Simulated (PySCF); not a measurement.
**²⁹Si chemical shifts**

[PySCF: GIAO PBE0/pcSseg-1 shieldings; coordinates at the GFN2-xTB level; gas phase; non-relativistic; one conformer; fast rotation and ring inversion assumed for equivalent nuclei]

Shieldings were converted by a linear fit to measured shifts: ²⁹Si: δ = 279.94 − 0.822σ (rms 8.9 ppm, 72 shifts, 25.8 ppm with the 6 outliers that the fit left out vs TMS, solution or neat liquid). A few per cent of atoms miss by over 2 rms, more outside the fitted compound classes.

Question: Give the ²⁹Si shifts of `C=N[Si](Cl)(C#CC)N=C`.

Answer: 
| compound | environment | δ (ppm) |
| --- | --- | --- |
| C=N[Si](Cl)(C#CC)N=C | silicon bonded to C, Cl, 2 N | -45.9 |

Question: Match the shifts -23.2, -45.5, -68.1, -115.2 ppm to `C=C1[C@@H](C[SiH3])[C@H]1O`, `CO/C=C/[C@@H]1C[SiH2]1`, `ClC[SiH2]c1cnccn1`, `CC#CC[SiH2]OC`.

Answer: -23.2: CC#CC[SiH2]OC (silicon bonded to C, O, 2 H); -45.5: ClC[SiH2]c1cnccn1 (silicon bonded to 2 C, 2 H); -68.1: C=C1[C@@H](C[SiH3])[C@H]1O (silicon bonded to C, 3 H); -115.2: CO/C=C/[C@@H]1C[SiH2]1 (silicon bonded to 2 C, 2 H, in a 3-membered ring).

Time and hardware: 5 timed runs behind this (PBE0/pcSseg-1 NMR shielding; inputs of 16 to 17 atoms) took 30 to 67 s of wall time each (median 54 s), on one thread of Arm Neoverse N1 or Arm Neoverse V1 (where recorded). Some hosts were shared, so the times are rough.
